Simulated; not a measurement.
Calculated with an electronic-structure code (gas phase, PBE0-D4/def2-TZVP geometries, no zero-point term in ΔE). CCSD(T)/CBS is the MP2 limit (def2-TZVPP, def2-QZVPP) plus CCSD(T) − MP2 in def2-TZVPP, frozen cores. Functionals use def2-TZVPP. B3LYP here is the variant with VWN-RPA as its local correlation; programs differ in this. Each species was taken in one conformer, which may not be the lowest. Close contacts that the SMILES don't draw, and that count in the energies: Cl···Al 2.53 Å in `[AlH2][SiH2][SiH2]Cl`.

`[AlH2][SiH2][SiH2]Cl` + `O=Cc1ccccc1` → `O=C[SiH2][SiH2][AlH2]` + `Clc1ccccc1`  (formal exchange of groups at the Si–Cl bond)

```tsv
level	ΔE (kJ/mol)
PBE0-D4	202.0
B3LYP	188.8
```

Q: What does CCSD(T)/CBS give? (Best estimate.)

A: The calculation gave: +200.1 kJ/mol. The listed levels differ from it by 1.9, -11.3 kJ/mol.

Largest T1 diagnostic among the species: 0.016.

The D4 term adds +6.6 kJ/mol with B3LYP and +3.3 kJ/mol with PBE0; it sums over pairs of atoms, weighted by their polarisabilities, and B3LYP, whose exchange is more repulsive, gets the larger term. From PBE to PBE0 (25 % exact exchange), in def2-TZVPP and without D4, ΔE moves by +10.9 kJ/mol.

CCSD(T)/CBS has its own doubt, a few kJ/mol and more with outer-core shells, so smaller differences from it don't rank the levels.

Wall times of runs on species here (10 to 14 atoms): PBE0-D4/def2-TZVPP single point (4 runs), 2.8 to 17 s each on 2 to 4 threads, plus one NVIDIA H100 GPU for 2 of the runs; PBE0-D4/def2-TZVP vibrational analysis (2 runs), 95 s to 3.6 min each on 2 threads, plus one NVIDIA H100 GPU for one of the runs. They ran on various AMD EPYC and Arm Neoverse processors. The hosts and some GPUs were shared, and the program was a development build.
